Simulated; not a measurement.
The numbers below are computed, except where a source is named.
The radon ion Rn75+, configuration [Ne] 3s1 (the NIST ground configuration).

Level of theory: Dirac Kohn-Sham, exchange-only PBE, spin-unpolarised, spherical densities, finite nucleus; Fermi nuclear charge, rms radius 5.6915 fm (a radial shooting solver on a logarithmic mesh with Libxc functionals).

Energy parts (eV):
total: -433205.34
kinetic: 538318.39
electron-nucleus: -995978.99
Hartree: 29183.52
exchange: -4728.25

Orbitals (lengths in bohr, moments of r in powers of bohr):
1s1/2: occ. 2; eigenvalue (eV) -105696.6; <r^4> 2.774e-07; small-component weight 1.09e-01
2s1/2: occ. 2; eigenvalue (eV) -24808.12; <r^4> 0.00003643; small-component weight 2.60e-02
2p1/2: occ. 2; eigenvalue (eV) -24251.31; <r^4> 0.00002097; small-component weight 2.60e-02
2p3/2: occ. 4; eigenvalue (eV) -21410.68; <r^4> 0.00003515; small-component weight 2.27e-02
3s1/2: occ. 1; eigenvalue (eV) -10236.67; <r^4> 0.0009656; small-component weight 1.05e-02

The highest occupied level is 3s1/2 at -10236.7 eV. For comparison, the ionisation energy in NIST's Atomic Spectra Database is 10290 eV (theoretical). In exact Kohn-Sham theory the highest level is minus the ionisation energy, but local and semilocal functionals leave it too shallow, through self-interaction and a potential that decays too fast; potentials with the right tail come closer. The electron density at the nucleus is 3.68e+06 e/bohr^3. The density falls to 0.001 e/bohr^3 at r = 0.42 bohr. Summed over all electrons, <r^2> = 0.05873 bohr^2, which gives a Langevin (diamagnetic) susceptibility term of -0.0465 x 10^-6 cm^3/mol.

Beside tabulated values, note that spin-unpolarised runs miss the spin-polarisation part of the exchange energy of open shells.

Run time: the run behind this took 0.03 s on one thread (processor not recorded).
